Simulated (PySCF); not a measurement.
# How methods differ on the ionisation energy of Ac⁸²⁺

Ac⁸²⁺ [He] 2s2 2p3 (4S) → Ac⁸³⁺ [He] 2s2 2p2 (3P), as a difference of total energies. Calculation: PySCF 2.14, in an even-tempered Gaussian basis (18 s from 70 bohr⁻², ratio 2.2; 13 p from 91 bohr⁻², ratio 2.2; 5 d from 330 bohr⁻², ratio 2.4; 5 f from 500 bohr⁻², ratio 2.4; 4 g from 750 bohr⁻², ratio 2.4); scalar relativity by spin-free X2C-1e. Correlated levels: nothing frozen; virtual orbitals above 40 to 60 times the deepest correlated orbital energy dropped. The calculations carry no spin-orbit coupling.

```json
{"method": "UHF", "ionisation energy (eV)": "25857.8"}
{"method": "LDA", "ionisation energy (eV)": "25846.4"}
{"method": "PBE", "ionisation energy (eV)": "25850.1"}
{"method": "PBE0", "ionisation energy (eV)": "25852.3"}
{"method": "BP86", "ionisation energy (eV)": "25852.4"}
{"method": "MP2 (all electrons)", "ionisation energy (eV)": "25858.4"}
{"method": "SCS-MP2 (all electrons)", "ionisation energy (eV)": "25857.9"}
```

Task: Estimate what r2SCAN gives.

Result: 25858.7 eV, closest to MP2 (all electrons) among the rows shown.

Task: Estimate what M06-L gives.

Result: 25857.5 eV, closest to UHF among the rows shown.

Spin-orbit coupling is strong in these open shells (close to jj coupling). The scalar numbers leave it out and a first-order estimate fails, so it can dominate the gap to the real levels.

For this ion Breit and QED terms and the two-electron picture change, all absent here, outweigh the differences among the correlated methods.

For comparison: 24760 ± 170 eV (theoretical estimate listed by NIST; NIST Atomic Spectra Database, ionization energies).
